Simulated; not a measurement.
Reactions of `[NH2][Al]([OH])[OH]`.

Isolated molecules relaxed with PBE0-D4/def2-TZVP; ΔE leaves out vibrations. CCSD(T)/CBS is the MP2 limit (def2-TZVPP, def2-QZVPP) plus CCSD(T) − MP2 in def2-TZVPP, frozen cores. This one scheme is used for every species. def2 core potentials past Kr. For In, Mg, Se outer-core shells are correlated without core-valence functions, which leaves a few kJ/mol of doubt a bond. Scalar relativity is left out up to krypton. One conformer a species, not always the lowest.

Q: Order these by ΔE at CCSD(T)/CBS, lowest first. (An estimate is asked.)
A. `[NH2][Al]([OH])[OH]` + H₂Se → `[OH][Al]([OH])[SeH]` + NH₃
B. `[NH2][Al]([OH])[OH]` + `C[CH2][InH][NH2]` → `C[CH2][Al]([NH2])[OH]` + `[NH2][InH][OH]`
C. `[NH2][Al]([OH])[OH]` + `CCC` → `C[CH](C)[Al]([OH])[OH]` + NH₃
D. `[NH2][Al]([OH])[OH]` + `CC(C)(C)C[SiH3]` → `[NH2][Al]([OH])[CH2][SiH3]` + `CC(C)(C)O`
E. `[NH2][Al]([OH])[OH]` + `CNC` → `C[N](C)[Al]([OH])[OH]` + NH₃
F. `[NH2][Al]([OH])[OH]` + `[CH3][Mg][OH]` → `[CH3][Al]([OH])[OH]` + `[NH2][Mg][OH]`
G. `[NH2][Al]([OH])[OH]` + `CC(C)C` → `C[CH](C)[Al]([OH])[OH]` + CH₃NH₂

A: A (-30.3 kJ/mol), E (+3.9 kJ/mol), F (+20.0 kJ/mol), B (+85.4 kJ/mol), C (+106.8 kJ/mol), D (+136.4 kJ/mol), G (+157.9 kJ/mol).

Largest T1 diagnostic: 0.016, for `[NH2][InH][OH]`.

Wall times of runs on species here: PBE0-D4/def2-TZVP vibrational analysis (16 runs), 4.5 s to 3.4 min each. They ran on 2 to 4 threads of various AMD EPYC, Arm Neoverse and Intel Xeon processors (where recorded). Some shared hosts; development build.
